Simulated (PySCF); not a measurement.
PySCF job for C₄H₂ClF, SMILES C#C/C(Cl)=C\F, r2SCAN/def2-TZVP. Geometry optimised at ωB97X-D3(BJ)/def2-SVP. The structure was generated by enumeration; whether it is a known compound was not checked.

```python
import numpy as np
from pyscf import gto, scf, dft, lo
from pyscf.data import radii
from pyscf.prop.polarizability import rks as pol

mol = gto.M(
    atom='''
    C     2.23013532   -1.16447214    0.00000000
    C     1.16650889   -0.58904696   -0.00000000
    C    -0.08749808    0.10091244    0.00000000
    Cl   -0.04804044    1.83719975    0.00000000
    C    -1.27598237   -0.51618526   -0.00000000
    F    -1.36912149   -1.83870760    0.00000000
    H     3.17529095   -1.67941693   -0.00000000
    H    -2.23549260    0.00814109    0.00000000
    ''',
    basis='def2-TZVP',
    charge=0,
    spin=0,
    symmetry=True,
    max_memory=1600,
    verbose=4,
)
mf = dft.RKS(mol, xc='r2scan').density_fit(auxbasis='def2-universal-jkfit')
mf.grids.level = 4
mf.conv_tol = 1e-10
mf.max_cycle = 100
mf.kernel()
mf.analyze()

# [left out here: the lines that compute and print the populations, bond orders, multipoles, ESP charges and polarizability]
```

It prints:

```
PySCF version 2.14.0

[INPUT] verbose = 4
[INPUT] num. atoms = 8
[INPUT] num. electrons = 52
[INPUT] charge = 0
[INPUT] spin (= nelec alpha-beta = 2S) = 0
[INPUT] symmetry True subgroup None
[INPUT] Mole.unit = angstrom
[INPUT] Symbol           X                Y                Z      unit          X                Y                Z       unit  Magmom
[INPUT]  1 C      2.230135320000  -1.164472140000   0.000000000000 AA    4.214344975519  -2.200533424286   0.000000000000 Bohr   0.0
[INPUT]  2 C      1.166508890000  -0.589046960000   0.000000000000 AA    2.204382323970  -1.113137428908   0.000000000000 Bohr   0.0
[INPUT]  3 C     -0.087498080000   0.100912440000   0.000000000000 AA   -0.165347407625   0.190696874162   0.000000000000 Bohr   0.0
[INPUT]  4 Cl    -0.048040440000   1.837199750000   0.000000000000 AA   -0.090783274504   3.471804363619   0.000000000000 Bohr   0.0
[INPUT]  5 C     -1.275982370000  -0.516185260000   0.000000000000 AA   -2.411257219073  -0.975448770937   0.000000000000 Bohr   0.0
[INPUT]  6 F     -1.369121490000  -1.838707600000   0.000000000000 AA   -2.587264647356  -3.474653787156   0.000000000000 Bohr   0.0
[INPUT]  7 H      3.175290950000  -1.679416930000   0.000000000000 AA    6.000430261310  -3.173638046658   0.000000000000 Bohr   0.0
[INPUT]  8 H     -2.235492600000   0.008141090000   0.000000000000 AA   -4.224468767492   0.015384430455   0.000000000000 Bohr   0.0

nuclear repulsion = 242.144536997417
point group symmetry = Cs
symmetry origin: [ 7.26817820e-10 -3.63408909e-10  0.00000000e+00]
symmetry axis x: [ 1.00000000e+00 -6.03653467e-09  0.00000000e+00]
symmetry axis y: [6.03653467e-09 1.00000000e+00 0.00000000e+00]
symmetry axis z: [0. 0. 1.]
num. orbitals of irrep A' = 140
num. orbitals of irrep A" = 64
number of shells = 76
number of NR pGTOs = 309
number of NR cGTOs = 204
basis = def2-TZVP
ecp = {}


******** <class 'pyscf.df.df_jk.DFSymAdaptedRKS'> ********
method = DFSymAdaptedRKS
initial guess = minao
damping factor = 0
[...]
MO #164 (A" #54), energy= 3.872612590759 occ= 0
MO #165 (A' #111), energy= 3.88960519268296 occ= 0
MO #166 (A' #112), energy= 3.91974554117591 occ= 0
MO #167 (A' #113), energy= 4.03605072713403 occ= 0
MO #168 (A" #55), energy= 4.05761880320371 occ= 0
MO #169 (A' #114), energy= 4.09989421265524 occ= 0
MO #170 (A' #115), energy= 4.18609887356232 occ= 0
MO #171 (A' #116), energy= 4.30806741604385 occ= 0
MO #172 (A" #56), energy= 4.42191489247984 occ= 0
MO #173 (A" #57), energy= 4.5018979767964 occ= 0
MO #174 (A' #117), energy= 4.53166891866164 occ= 0
MO #175 (A' #118), energy= 4.5632554029411 occ= 0
MO #176 (A' #119), energy= 4.69229313976704 occ= 0
MO #177 (A' #120), energy= 4.88414240030173 occ= 0
MO #178 (A' #121), energy= 4.99925786760708 occ= 0
MO #179 (A" #58), energy= 5.05073544924459 occ= 0
MO #180 (A' #122), energy= 5.14238552272955 occ= 0
MO #181 (A' #123), energy= 5.31200536374287 occ= 0
MO #182 (A' #124), energy= 5.37900667306302 occ= 0
MO #183 (A' #125), energy= 5.64609067909169 occ= 0
MO #184 (A" #59), energy= 6.93671432098976 occ= 0
MO #185 (A' #126), energy= 6.9443651324672 occ= 0
MO #186 (A" #60), energy= 7.0594213629574 occ= 0
MO #187 (A' #127), energy= 7.10098389221009 occ= 0
MO #188 (A" #61), energy= 7.32902958889368 occ= 0
MO #189 (A' #128), energy= 7.47369028350668 occ= 0
MO #190 (A' #129), energy= 7.5761334831736 occ= 0
MO #191 (A" #62), energy= 8.37129882735114 occ= 0
MO #192 (A' #130), energy= 8.45539972720378 occ= 0
MO #193 (A" #63), energy= 8.84323863635732 occ= 0
MO #194 (A' #131), energy= 8.97384588330714 occ= 0
MO #195 (A' #132), energy= 9.07515654070974 occ= 0
MO #196 (A" #64), energy= 10.7587158966372 occ= 0
MO #197 (A' #133), energy= 10.8349795885132 occ= 0
MO #198 (A' #134), energy= 11.3836234670989 occ= 0
MO #199 (A' #135), energy= 22.2732422221822 occ= 0
MO #200 (A' #136), energy= 22.5236930392004 occ= 0
MO #201 (A' #137), energy= 22.834661848128 occ= 0
MO #202 (A' #138), energy= 23.4844427906444 occ= 0
MO #203 (A' #139), energy= 25.7490606226499 occ= 0
MO #204 (A' #140), energy= 57.2507607439461 occ= 0
 ** Mulliken pop on meta-lowdin orthogonal AOs  **
 ** Mulliken pop  **
pop of  0 C 1s            1.99990
pop of  0 C 2s            1.01801
pop of  0 C 3s            0.00593
pop of  0 C 4s            0.00081
pop of  0 C 5s            0.00018
pop of  0 C 2px           1.10370
pop of  0 C 2py           1.01647
pop of  0 C 2pz           1.00890
pop of  0 C 3px           0.00441
pop of  0 C 3py           0.00151
pop of  0 C 3pz           0.00134
pop of  0 C 4px           0.00170
pop of  0 C 4py           0.00070
pop of  0 C 4pz           0.00018
pop of  0 C 3dxy          0.00187
pop of  0 C 3dyz          0.00006
pop of  0 C 3dz^2         0.00084
pop of  0 C 3dxz          0.00019
pop of  0 C 3dx2-y2       0.00095
pop of  0 C 4dxy          0.00015
pop of  0 C 4dyz          0.00006
pop of  0 C 4dz^2         0.00003
pop of  0 C 4dxz          0.00023
pop of  0 C 4dx2-y2       0.00023
pop of  0 C 4f-3          0.00211
pop of  0 C 4f-2          0.00019
pop of  0 C 4f-1          0.00031
pop of  0 C 4f+0          0.00016
pop of  0 C 4f+1          0.00100
pop of  0 C 4f+2          0.00008
pop of  0 C 4f+3          0.00039
pop of  1 C 1s            1.99990
pop of  1 C 2s            0.94155
pop of  1 C 3s            0.00687
pop of  1 C 4s            0.00067
pop of  1 C 5s            0.00022
pop of  1 C 2px           1.05348
pop of  1 C 2py           1.01493
pop of  1 C 2pz           0.99901
pop of  1 C 3px           0.00477
pop of  1 C 3py           0.00383
pop of  1 C 3pz           0.00104
pop of  1 C 4px           0.00118
pop of  1 C 4py           0.00054
pop of  1 C 4pz           0.00012
pop of  1 C 3dxy          0.00180
pop of  1 C 3dyz          0.00010
pop of  1 C 3dz^2         0.00091
pop of  1 C 3dxz          0.00067
pop of  1 C 3dx2-y2       0.00104
pop of  1 C 4dxy          0.00032
pop of  1 C 4dyz          0.00012
pop of  1 C 4dz^2         0.00004
pop of  1 C 4dxz          0.00023
pop of  1 C 4dx2-y2       0.00047
pop of  1 C 4f-3          0.00187
pop of  1 C 4f-2          0.00029
pop of  1 C 4f-1          0.00029
pop of  1 C 4f+0          0.00027
pop of  1 C 4f+1          0.00090
pop of  1 C 4f+2          0.00016
pop of  1 C 4f+3          0.00061
pop of  2 C 1s            1.99991
pop of  2 C 2s            0.95922
pop of  2 C 3s            0.00525
pop of  2 C 4s            0.00136
pop of  2 C 5s            0.00016
pop of  2 C 2px           1.03593
pop of  2 C 2py           0.88772
pop of  2 C 2pz           1.12013
pop of  2 C 3px           0.00488
pop of  2 C 3py           0.00608
pop of  2 C 3pz           0.00150
pop of  2 C 4px           0.00177
pop of  2 C 4py           0.00178
pop of  2 C 4pz           0.00051
pop of  2 C 3dxy          0.00259
pop of  2 C 3dyz          0.00200
pop of  2 C 3dz^2         0.00286
pop of  2 C 3dxz          0.00122
pop of  2 C 3dx2-y2       0.00184
pop of  2 C 4dxy          0.00029
pop of  2 C 4dyz          0.00016
pop of  2 C 4dz^2         0.00013
pop of  2 C 4dxz          0.00009
pop of  2 C 4dx2-y2       0.00055
pop of  2 C 4f-3          0.00159
pop of  2 C 4f-2          0.00003
pop of  2 C 4f-1          0.00085
pop of  2 C 4f+0          0.00087
pop of  2 C 4f+1          0.00076
pop of  2 C 4f+2          0.00006
pop of  2 C 4f+3          0.00021
pop of  3 Cl 1s           1.99999
pop of  3 Cl 2s           1.99978
pop of  3 Cl 3s           1.86641
pop of  3 Cl 4s           0.00313
pop of  3 Cl 5s           0.00017
pop of  3 Cl 2px          1.99995
pop of  3 Cl 2py          1.99991
pop of  3 Cl 2pz          1.99994
pop of  3 Cl 3px          1.96272
pop of  3 Cl 3py          1.22243
pop of  3 Cl 3pz          1.93646
pop of  3 Cl 4px          0.00257
pop of  3 Cl 4py          0.00559
pop of  3 Cl 4pz          0.00155
pop of  3 Cl 5px          0.00016
pop of  3 Cl 5py          0.00028
pop of  3 Cl 5pz          0.00016
pop of  3 Cl 6px          0.00013
pop of  3 Cl 6py          0.00010
pop of  3 Cl 6pz          0.00005
pop of  3 Cl 3dxy         0.00197
pop of  3 Cl 3dyz         0.00597
pop of  3 Cl 3dz^2        0.00250
pop of  3 Cl 3dxz         0.00030
pop of  3 Cl 3dx2-y2      0.00704
pop of  3 Cl 4dxy         0.00055
pop of  3 Cl 4dyz         0.00008
pop of  3 Cl 4dz^2        0.00001
pop of  3 Cl 4dxz         0.00003
pop of  3 Cl 4dx2-y2      0.00006
pop of  3 Cl 4f-3         0.00037
pop of  3 Cl 4f-2         0.00003
pop of  3 Cl 4f-1         0.00024
pop of  3 Cl 4f+0         0.00011
pop of  3 Cl 4f+1         0.00002
pop of  3 Cl 4f+2         0.00015
pop of  3 Cl 4f+3         0.00019
pop of  4 C 1s            1.99991
pop of  4 C 2s            0.97028
pop of  4 C 3s            0.00701
pop of  4 C 4s            0.00079
pop of  4 C 5s            0.00017
pop of  4 C 2px           1.08934
pop of  4 C 2py           0.70518
pop of  4 C 2pz           1.01224
pop of  4 C 3px           0.00785
pop of  4 C 3py           0.01227
pop of  4 C 3pz           0.00176
pop of  4 C 4px           0.00110
pop of  4 C 4py           0.00060
pop of  4 C 4pz           0.00007
pop of  4 C 3dxy          0.00409
pop of  4 C 3dyz          0.00372
pop of  4 C 3dz^2         0.00172
pop of  4 C 3dxz          0.00071
pop of  4 C 3dx2-y2       0.00221
pop of  4 C 4dxy          0.00035
pop of  4 C 4dyz          0.00010
pop of  4 C 4dz^2         0.00010
pop of  4 C 4dxz          0.00008
pop of  4 C 4dx2-y2       0.00071
pop of  4 C 4f-3          0.00120
pop of  4 C 4f-2          0.00003
pop of  4 C 4f-1          0.00049
pop of  4 C 4f+0          0.00046
pop of  4 C 4f+1          0.00075
pop of  4 C 4f+2          0.00012
pop of  4 C 4f+3          0.00031
pop of  5 F 1s            1.99996
pop of  5 F 2s            1.82545
pop of  5 F 3s            0.00413
pop of  5 F 4s            0.00059
pop of  5 F 5s            0.00001
pop of  5 F 2px           1.95182
pop of  5 F 2py           1.53522
pop of  5 F 2pz           1.89142
pop of  5 F 3px           0.00389
pop of  5 F 3py           0.00189
pop of  5 F 3pz           0.00183
pop of  5 F 4px           0.00021
pop of  5 F 4py           0.00025
pop of  5 F 4pz           0.00031
pop of  5 F 3dxy          0.00136
pop of  5 F 3dyz          0.00158
pop of  5 F 3dz^2         0.00120
pop of  5 F 3dxz          0.00002
pop of  5 F 3dx2-y2       0.00342
pop of  5 F 4dxy          0.00014
pop of  5 F 4dyz          0.00012
pop of  5 F 4dz^2         0.00015
pop of  5 F 4dxz          0.00000
pop of  5 F 4dx2-y2       0.00040
pop of  5 F 4f-3          0.00014
pop of  5 F 4f-2          0.00000
pop of  5 F 4f-1          0.00009
pop of  5 F 4f+0          0.00003
pop of  5 F 4f+1          0.00000
pop of  5 F 4f+2          0.00005
pop of  5 F 4f+3          0.00006
pop of  6 H 1s            0.80085
pop of  6 H 2s            0.00766
pop of  6 H 3s            0.00396
pop of  6 H 2px           0.00090
pop of  6 H 2py           0.00040
pop of  6 H 2pz           0.00023
pop of  7 H 1s            0.84816
pop of  7 H 2s            0.00723
pop of  7 H 3s            0.00327
pop of  7 H 2px           0.00088
pop of  7 H 2py           0.00045
pop of  7 H 2pz           0.00032
 [note: PySCF takes these on meta-Lowdin orbitals]
 ** Mulliken atomic charges  **
charge of    0C =     -0.17259
charge of    1C =     -0.03819
charge of    2C =     -0.04229
charge of    3Cl =     -0.02112
charge of    4C =      0.17427
charge of    5F =     -0.22575
charge of    6H =      0.18600
charge of    7H =      0.13968
Dipole moment(X, Y, Z, Debye): -0.11626, -0.25598,  0.00000
Mulliken charges [-0.0155 -0.0062 -0.1113 -0.0911  0.0464 -0.1662  0.2052  0.1386] spin [0. 0. 0. 0. 0. 0. 0. 0.]
lowdin charges [-0.0505 -0.1069 -0.4799  0.4206 -0.2659  0.2122  0.1365  0.1338] spin [0. 0. 0. 0. 0. 0. 0. 0.]
meta_lowdin charges [-0.1726 -0.0382 -0.0423 -0.0211  0.1743 -0.2257  0.186   0.1397] spin [0. 0. 0. 0. 0. 0. 0. 0.]
IAO charges [-0.2005 -0.0309 -0.0765  0.0012  0.1578 -0.2362  0.2156  0.1697] spin [0. 0. 0. 0. 0. 0. 0. 0.]
bond order C1-C2: Mayer 2.698, Wiberg (Lowdin) 2.875
bond order C1-C3: Mayer -0.124, Wiberg (Lowdin) 0.294
bond order C2-C3: Mayer 1.215, Wiberg (Lowdin) 1.332
bond order C2-Cl4: Mayer -0.043, Wiberg (Lowdin) 0.153
bond order C3-Cl4: Mayer 1.096, Wiberg (Lowdin) 1.639
bond order C2-C5: Mayer -0.022, Wiberg (Lowdin) 0.262
bond order C3-C5: Mayer 1.734, Wiberg (Lowdin) 1.904
bond order Cl4-C5: Mayer 0.107, Wiberg (Lowdin) 0.239
bond order C3-F6: Mayer 0.009, Wiberg (Lowdin) 0.177
bond order C5-F6: Mayer 1.076, Wiberg (Lowdin) 1.797
bond order C1-H7: Mayer 0.925, Wiberg (Lowdin) 0.912
bond order C2-H7: Mayer 0.038, Wiberg (Lowdin) 0.126
bond order C3-H8: Mayer -0.037, Wiberg (Lowdin) 0.112
bond order C5-H8: Mayer 0.978, Wiberg (Lowdin) 0.867
dipole / D [-0.1163 -0.256   0.    ] traceless quadrupole (Buckingham) / D A [[ 9.0824 -6.1383  0.    ]
 [-6.1383 -4.3553  0.    ]
 [ 0.      0.     -4.7271]]
ESP charges [-0.5422  0.2968 -0.2251 -0.0316  0.1429 -0.1215  0.351   0.1295]
Isotropic polarizability 60.2669258801
Polarizability anisotropy 41.5993901397
```

The run converged. The polarizability is in bohr³. The printed anisotropy is formed from the diagonal elements of the tensor only; it leaves out the xy element (−7.84 bohr³ in these axes) and so is smaller than the rotation-invariant anisotropy.
